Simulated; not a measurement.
Values are calculated unless marked as measured or tabulated.
Species: Au2+. Configuration: [Xe] 4f14 5d9. Code: a radial shooting solver on a logarithmic mesh with Libxc functionals. Model: Dirac Kohn-Sham, LDA (Slater exchange, Perdew-Wang correlation), spin-unpolarised, spherical densities, finite nucleus; open shells fill j = l - 1/2 first; Fermi nuclear charge, rms radius 5.4371 fm.

Unscreened Slater integrals over Kohn-Sham orbitals (eV). Large and small components are both included.

integral,value
"F0(5d5/2,5d5/2)",16.180
"F2(5d5/2,5d5/2)",8.3391
"F4(5d5/2,5d5/2)",5.5025
"F0(5d5/2,5d3/2)",16.470
"F2(5d5/2,5d3/2)",8.4857
"G2(5d5/2,5d3/2)",8.4738
"G4(5d5/2,5d3/2)",5.5957
"F0(5d5/2,5p3/2)",18.494
"F2(5d5/2,5p3/2)",9.1103
"G1(5d5/2,5p3/2)",11.012
"G3(5d5/2,5p3/2)",6.7958
"F0(5d5/2,5p1/2)",19.005
"G3(5d5/2,5p1/2)",6.1849
"F0(5d3/2,5d3/2)",16.778
"F2(5d3/2,5d3/2)",8.6577
"F0(5d3/2,5p3/2)",18.945
"F2(5d3/2,5p3/2)",9.4807
"G1(5d3/2,5p3/2)",11.660
"G3(5d3/2,5p3/2)",7.1978
"F0(5d3/2,5p1/2)",19.505
"G1(5d3/2,5p1/2)",10.754
"F0(5p3/2,5p3/2)",22.300
"F2(5p3/2,5p3/2)",11.988
"F0(5p3/2,5p1/2)",23.290
"G2(5p3/2,5p1/2)",12.179
"F0(5p1/2,5p1/2)",24.476

Cost: the calculation behind this took 0.15 s (wall time) on one thread (processor not recorded).
